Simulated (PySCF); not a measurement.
C$_{2}$H$_{6}$Cl$_{2}$Sn, singlet, geometry from GFN2-xTB (such geometries of metal compounds can be far from the true shape) (all electrons, no relativity). Base run: PySCF with HF/STO-3G.

Input for PySCF:
```python
from pyscf import gto, scf

mol = gto.M(
    atom='''
C     1.80274258   -1.51892946    0.13022470
Sn   -0.01552912   -0.26777656   -0.05001192
C    -1.95844921   -1.15908069   -0.62853208
Cl    0.45401961    1.44019862   -1.56676734
Cl   -0.32257777    0.82263295    1.98839743
H     1.64728004   -2.25891613    0.90564891
H     2.63055354   -0.87076108    0.39427872
H     1.99607754   -2.00130122   -0.82002828
H    -2.68555220   -0.35840678   -0.70224067
H    -2.26178223   -1.86871977    0.13139445
H    -1.85039202   -1.65314243   -1.58632442
''',
    basis='sto-3g',
    verbose=4,
)

mf = scf.RHF(mol)
mf.kernel()
```

Each row names what was changed in the base input. Open-shell rows that name no reference were run unrestricted (scf.UHF).

```csv
change,ΔE vs base (kcal/mol),<S^2>,SCF cycles,outcome
base,0.000,0.000,8,converged
charge = 1; multiplicity = 4; reference = restricted open-shell,368.5,3.750,19,converged
charge = 0; multiplicity = 3,[?],[?],16,converged
reference = unrestricted,0.000,0.000,11,converged
charge = 2; multiplicity = 1,573.6,0.000,11,converged
charge = 1; multiplicity = 2,[?],[?],12,converged
charge = 0; multiplicity = 5; reference = restricted open-shell,376.2,6.000,17,converged
charge = -1; multiplicity = 2,156.8,0.771,17,converged
charge = -1; multiplicity = 2; reference = restricted open-shell,[?],0.750,13,converged
charge = 0; multiplicity = 5,373.1,6.020,15,converged
charge = 1; multiplicity = 2; reference = restricted open-shell,210.8,0.750,16,converged
charge = 1; multiplicity = 4,-,-,50,not converged
```

Some entries are withheld; supply them.


- charge = 0; multiplicity = 3, ΔE vs base (kcal/mol): 196.7
- charge = 0; multiplicity = 3, <S^2>: 2.018
- charge = 1; multiplicity = 2, ΔE vs base (kcal/mol): 203.2
- charge = 1; multiplicity = 2, <S^2>: 0.835
- charge = -1; multiplicity = 2; reference = restricted open-shell, ΔE vs base (kcal/mol): 158.6

Open shells are given as the SCF converged; they aren't shown to be the lowest states, and a large step between rows can be another state.

All states are at the same geometry, so the differences are vertical. Another spin state of an ion may lie lower. Anions depend strongly on diffuse functions, and one that lies above the neutral species isn't bound at this level. A row whose <S^2> is well above S(S+1) is a mixture of spin states.
